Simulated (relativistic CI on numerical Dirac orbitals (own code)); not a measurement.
# Sensitivity of the levels of Rg4+ to α and to the nuclear radius

These numbers are calculated, not measured: Dirac-Coulomb-Breit CI, separate exchange-only KLI orbitals for each configuration, valence Slater integrals scaled by 0.85, P86 correlation energy added to each configuration, derivatives by finite differences, QED left out (own radial code, finite nucleus).

Configuration list (outside the closed core [Rn] 5f14): 6d⁵7s², 6d⁶7s, 6d⁷, 6d⁶7p, 6d⁶7d, 6d⁴7s²7p, 6d⁶8s, 6d⁵8s². Levels of other configurations are missing.

With x = (α/α₀)² − 1 an excitation energy changes as ω = ω₀ + qx; K = 2q/ω₀ is the relative enhancement. Terms are leading LS components, so labels can repeat. The field-shift factor is F = δν/δ⟨r²⟩ for the transition from the lowest level.

Lowest level 6d⁷ ⁴F9/2.

```tsv
Level	ω₀ (cm⁻¹)	q (cm⁻¹)	F (GHz/fm²)
6d⁷ ²P3/2	5932.2	-25290	168
6d⁷ ⁴P5/2	9196.3	-50500	362
6d⁶7s ⁶D9/2	13813.2	-171000	1190
6d⁶7s ⁴P5/2	17812.5	-94250	717
6d⁷ ⁴F7/2	19250.7	-22280	275
6d⁷ ⁴P3/2	22897.1	-28190	340
6d⁶7s ⁶D7/2	24844.7	-118900	890
6d⁷ ⁴P1/2	26676.3	-36450	402
6d⁷ ²G9/2	27891.5	7035	94.1
6d⁶7s ⁶D3/2	30396.8	-147700	1090
6d⁶7s ⁶D7/2	31632.8	-108500	897
6d⁷ ⁴P5/2	31920.1	-55570	516
6d⁶7s ⁶D1/2	32229.1	-154100	1150
6d⁷ ²H11/2	34530.6	14000	46.9
6d⁷ ²F5/2	35479.2	-45440	445
6d⁷ ²G7/2	38681.0	-98490	781
6d⁶7s ⁴G9/2	39487.6	-162800	1230
6d⁷ ⁴F3/2	40968.2	-68440	639
6d⁷ ²D5/2	43289.1	-80320	764
6d⁶7s ⁴G11/2	44683.7	-170700	1310
6d⁶7s ⁴D5/2	45490.2	-147000	1150
6d⁶7s ⁴H13/2	46553.0	-166000	1280
6d⁷ ²P3/2	46649.6	-77920	754
```

At this charge configurations can still be misplaced by up to about 7 % of their energy. Levels and lines within the n = 5 or 6 shells can be off by up to 10 % or somewhat more, and those that change n by about 2 %, since core polarisation is missing.

**Question.** Which transition from the lowest level has the largest |K|?

**Answer.** 6d⁶7s ⁶D9/2 at 13813.2 cm⁻¹, K = -24.8.
